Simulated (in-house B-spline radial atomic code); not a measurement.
Settings and results of a run for Sg V (Sg4+) (an excited or competing configuration). Level of theory: Dirac-Hartree-Fock, average of configuration, Fermi nucleus of rms radius 5.96664 fm; calculated with a B-spline radial code for spherical atoms.

Command:
```bash
python run_scf.py task.json out
```
Settings (nuclear radius in fm, mass in u):
```
Z                106
configuration    [Xe] 4f13 5d10 5f14 6s2 6p6 6d2 9p1
hamiltonian      dirac
method           hf
spin_polarised   False
nucleus          fermi
rms_radius       5.96664
atomic_mass      269.12849
speed_of_light   137.035999084
```

Output (hartree, bohr):
```
 radial grid: 80 intervals, B-splines of order 8, outer radius 60 bohr

 iter        energy (Eh)    residual
    1      -40681.470685    3.22e+00
    2      -40689.230088    2.98e-01
    3      -40690.927787    1.03e-01
    4      -40690.997994    4.35e-02
    5      -40691.007175    9.50e-03
    6      -40691.007862    1.08e-03
    7      -40691.007872    6.30e-04
    8      -40691.007880    7.35e-05
    9      -40691.007880    1.16e-06
   10      -40691.007880    3.44e-07

 total energy                    -40691.00788
 kinetic                           54848.1644
 electron-nucleus                -109452.7486
 electron-electron                 13913.5763

 first-order corrections (not in the total)
   Gaunt                            71.4294
   retardation                      -7.3534
   frequency dependence             -1.9871
   self-energy                      65.0990
   Uehling                         -20.7939
   Wichmann-Kroll                    1.2681
   recoil                            0.0428

 orbital      occ     eigenvalue          <r>       <r^2>       <1/r>       <r^4>     <1/r^2>       r_max    small
 1s1/2      2.000     -6107.1839    0.0108775 0.000170399      162.55 8.82385e-08       82414    0.006084  1.79e-01
 2s1/2      2.000     -1219.2889    0.0446912  0.00244498      42.678 1.10102e-05       15190     0.03843  4.35e-02
 2p1/2      2.000     -1181.8163    0.0352899   0.0016183      42.859 5.96394e-06     5249.44     0.02602  4.39e-02
 2p3/2      4.000      -888.6952    0.0475941  0.00276703     26.8999 1.51482e-05     1000.47     0.03694  3.45e-02
 3s1/2      2.000      -327.6001       0.1175   0.0159863     15.1755 0.000392211     3682.95      0.1097  1.52e-02
 3p1/2      2.000      -310.1863     0.109342   0.0141193     15.1249 0.000322863     1342.79      0.1005  1.52e-02
 3p3/2      4.000      -239.6428     0.131184   0.0200667     10.8946 0.000632673      261.43      0.1217  1.25e-02
 3d3/2      4.000      -213.0026     0.112325   0.0148226     10.7739 0.000387624     147.503     0.09262  1.23e-02
 3d5/2      6.000      -200.2241     0.118449   0.0163558     10.0686 0.000462699     124.751     0.09799  1.17e-02
 4s1/2      2.000       -94.5076     0.252199   0.0719906     6.49232  0.00740074     1054.27      0.2429  5.83e-03
 4p1/2      2.000       -86.2201     0.248446   0.0704625     6.39414   0.0072524     383.232      0.2377  5.74e-03
 4p3/2      4.000       -66.2515      0.28788   0.0942375     4.98438   0.0128589      77.376      0.2763  4.74e-03
 4d3/2      4.000       -53.3633     0.280193   0.0904434     4.80782   0.0124528     42.4658      0.2626  4.50e-03
 4d5/2      6.000       -49.9322      0.29121   0.0974654     4.55759   0.0143962     36.0767      0.2731  4.27e-03
 5s1/2      2.000       -25.4037     0.506757    0.287237      2.9579    0.114826     298.961       0.488  2.08e-03
 5p1/2      2.000       -21.7678     0.518522    0.302114     2.84949    0.129168     105.128      0.4951  1.98e-03
 5p3/2      4.000       -16.3067     0.597524    0.400762     2.31486    0.227537     21.5066      0.5684  1.59e-03
 4f5/2      5.571       -33.1320      0.27302   0.0864438     4.30992   0.0130659     22.3007      0.2256  3.88e-03
 4f7/2      7.429       -32.1554     0.278205   0.0896104     4.21724   0.0139956     21.2374        0.23  3.78e-03
 5d3/2      4.000       -10.9250     0.641595    0.466973      2.1027    0.323838     10.8168      0.5933  1.36e-03
 5d5/2      6.000       -10.1007     0.667362    0.504932      2.0005    0.378829     9.15284      0.6157  1.27e-03
 5f5/2      6.000        -3.7979     0.808689    0.766802     1.62098      1.0179     4.46172       0.683  8.86e-04
 5f7/2      8.000        -3.6430      0.82834    0.805122     1.57919     1.12793     4.19744      0.6967  8.50e-04
 6s1/2      2.000        -5.9415      1.07265     1.28341     1.28198      2.3306     67.8234      0.9965  5.69e-04
 6p1/2      2.000        -4.6301      1.15043     1.48133     1.18348     3.15613     21.9776       1.055  4.98e-04
 6p3/2      4.000        -3.5277       1.3629     2.07398    0.954138     6.16975     4.18955       1.241  3.53e-04
 6d3/2      0.800        -2.0927      1.72045     3.33298    0.741174     16.6357     1.57662       1.509  2.17e-04
 6d5/2      1.200        -2.0158       1.7954     3.62141    0.704325     19.4837      1.3189        1.58  1.97e-04
 9p1/2      0.333        -0.4732      7.82984     68.1538    0.169953     6095.25    0.625648       8.269  2.17e-05
 9p3/2      0.667        -0.4396      8.43644     79.1025    0.156768      8186.3    0.159995       8.968  1.92e-05
```

Run time, properties included: 1.9 s on 1 thread of Arm Neoverse V2 (shared host).

For the Dirac Hamiltonian the kinetic term is c α·p + (β - 1)c².
